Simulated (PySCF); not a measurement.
Isomers of C6H9FSi, mass 128.046 u with the commonest isotopes. Computed with B3LYP/def2-SVPD in PySCF (dipole) on a GFN2-xTB geometry, gas phase. One conformer each, none proved a minimum here; rigid rotors.

Question: Order these by rotational constant B, smallest first.
A. `[F:1][CH2:2][C:3]#[C:4][CH:5]1[CH2:6][SiH2:7][CH2:8]1` with C4–C5–C6–Si7 -132°, C5–C6–Si7–C8 9°, C6–Si7–C8–C5 -9°, C4–C5–C8–Si7 132°
B. `[CH3:1][CH2:2][C:3]1=[CH:4][SiH2:5][CH:6]=[C:7]1[F:8]` with C1–C2–C3–C4 -104°
C. `[CH3:1][C:2]1=[CH:3][SiH2:4][C:5]([CH2:6][F:7])=[CH:8]1` with Si4–C5–C6–F7 180°
D. `[CH:1]#[C:2][C@@:3]1([F:4])[CH2:5][CH2:6][SiH2:7][CH2:8]1` with C2–C3–C5–C6 174°, C3–C5–C6–Si7 -36°, C5–C6–Si7–C8 12°, C6–Si7–C8–C3 14°
E. `[CH:1]#[C:2][C@@H:3]1[CH2:4][SiH2:5][C@@H:6]([F:7])[CH2:8]1` with C2–C3–C4–Si5 -162°, C3–C4–Si5–C6 16°, C4–Si5–C6–F7 -106°, Si5–C6–C8–C3 -36°
F. `[CH:1]#[C:2][C@@H:3]1[CH2:4][SiH2:5][C@H:6]([F:7])[CH2:8]1` with C2–C3–C4–Si5 -162°, C3–C4–Si5–C6 15°, C4–Si5–C6–F7 132°, Si5–C6–C8–C3 -37°

Answer: A (633.2 MHz), F (1105 MHz), E (1157 MHz), D (1191 MHz), C (1261 MHz), B (1311 MHz).

Question: Order these by out-of-plane moment Σ m c² = (Ia + Ib − Ic)/2, largest first.
A. `[CH:1]#[C:2][C@@H:3]1[CH2:4][SiH2:5][C@@H:6]([F:7])[CH2:8]1` with C2–C3–C4–Si5 -162°, C3–C4–Si5–C6 16°, C4–Si5–C6–F7 -106°, Si5–C6–C8–C3 -36°
B. `[CH3:1][C:2]1=[CH:3][SiH2:4][C:5]([CH2:6][F:7])=[CH:8]1` with Si4–C5–C6–F7 180°
C. `[CH3:1][CH2:2][C:3]1=[CH:4][SiH2:5][CH:6]=[C:7]1[F:8]` with C1–C2–C3–C4 -104°
D. `[F:1][CH2:2][C:3]#[C:4][CH:5]1[CH2:6][SiH2:7][CH2:8]1` with C4–C5–C6–Si7 -132°, C5–C6–Si7–C8 9°, C6–Si7–C8–C5 -9°, C4–C5–C8–Si7 132°
E. `[CH:1]#[C:2][C@@:3]1([F:4])[CH2:5][CH2:6][SiH2:7][CH2:8]1` with C2–C3–C5–C6 174°, C3–C5–C6–Si7 -36°, C5–C6–Si7–C8 12°, C6–Si7–C8–C3 14°
F. `[CH:1]#[C:2][C@@H:3]([CH3:4])[C@@H:5]1[CH2:6][Si@@H:7]1[F:8]` with C2–C3–C5–C6 162°
G. `[CH:1]#[C:2][C@@H:3]1[CH2:4][SiH2:5][C@H:6]([F:7])[CH2:8]1` with C2–C3–C4–Si5 -162°, C3–C4–Si5–C6 15°, C4–Si5–C6–F7 132°, Si5–C6–C8–C3 -37°

Answer: E (63.03 u·Å²), D (48.58 u·Å²), F (41.55 u·Å²), A (28.18 u·Å²), C (23.31 u·Å²), G (19.17 u·Å²), B (6.12 u·Å²).

Question: Order these by rotational constant C, largest first.
A. `[CH:1]#[C:2][C@@H:3]1[CH2:4][SiH2:5][C@H:6]([F:7])[CH2:8]1` with C2–C3–C4–Si5 -162°, C3–C4–Si5–C6 15°, C4–Si5–C6–F7 132°, Si5–C6–C8–C3 -37°
B. `[CH:1]#[C:2][C@@:3]1([F:4])[CH2:5][CH2:6][SiH2:7][CH2:8]1` with C2–C3–C5–C6 174°, C3–C5–C6–Si7 -36°, C5–C6–Si7–C8 12°, C6–Si7–C8–C3 14°
C. `[F:1][CH2:2][C:3]#[C:4][CH:5]1[CH2:6][SiH2:7][CH2:8]1` with C4–C5–C6–Si7 -132°, C5–C6–Si7–C8 9°, C6–Si7–C8–C5 -9°, C4–C5–C8–Si7 132°
D. `[CH3:1][C:2]1=[CH:3][SiH2:4][C:5]([CH2:6][F:7])=[CH:8]1` with Si4–C5–C6–F7 180°
E. `[CH:1]#[C:2][C@@H:3]([CH3:4])[C@@H:5]1[CH2:6][Si@@H:7]1[F:8]` with C2–C3–C5–C6 162°
F. `[CH3:1][CH2:2][C:3]1=[CH:4][SiH2:5][CH:6]=[C:7]1[F:8]` with C1–C2–C3–C4 -104°

Answer: B (1124 MHz), F (977.9 MHz), E (922.6 MHz), A (869.7 MHz), D (847.5 MHz), C (621.9 MHz).

| SMILES | point group | Ia (u·Å²) | Ib (u·Å²) | Ic (u·Å²) | κ | μa (D) | μb (D) | μc (D) |
| --- | --- | --- | --- | --- | --- | --- | --- | --- |
| C#C[C@@]1(F)CC[SiH2]C1 | C1 | 151.50 | 424.24 | 449.68 | -0.94 | 0.31 | 0.18 | 1.77 |
| C#C[C@@H](C)[C@@H]1C[Si@@H]1F | C1 | 206.10 | 424.79 | 547.79 | -0.65 | 0.13 | 1.32 | 1.15 |
| CCC1=C[SiH2]C=C1F | C1 | 177.94 | 385.46 | 516.79 | -0.64 | 0.22 | 1.23 | 0.01 |
| C#C[C@@H]1C[SiH2][C@H](F)C1 | C1 | 162.22 | 457.21 | 581.07 | -0.79 | 0.95 | 1.23 | 0.83 |
| FCC#CC1C[SiH2]C1 | Cs | 111.69 | 798.14 | 812.66 | -0.99 | 1.25 | 1.69 | 0.00 |
| C#C[C@@H]1C[SiH2][C@@H](F)C1 | C1 | 165.45 | 436.68 | 545.78 | -0.78 | 0.35 | 1.19 | 1.13 |
| CC1=C[SiH2]C(CF)=C1 | Cs | 207.74 | 400.80 | 596.30 | -0.48 | 1.09 | 0.91 | 0.00 |
| C#C[C@@H](C)[C@@H]1C[Si@H]1F | C1 | 185.14 | 453.98 | 513.04 | -0.85 | 1.42 | 0.10 | 0.25 |

Cost: 8 timed runs behind this (TDDFT B3LYP/def2-SVPD; inputs of 17 atoms) took 46 s to 2.6 min of wall time each (median 93 s), on one thread of various Arm Neoverse and Intel Xeon processors (where recorded). Some hosts were shared with other jobs, which can slow a run.
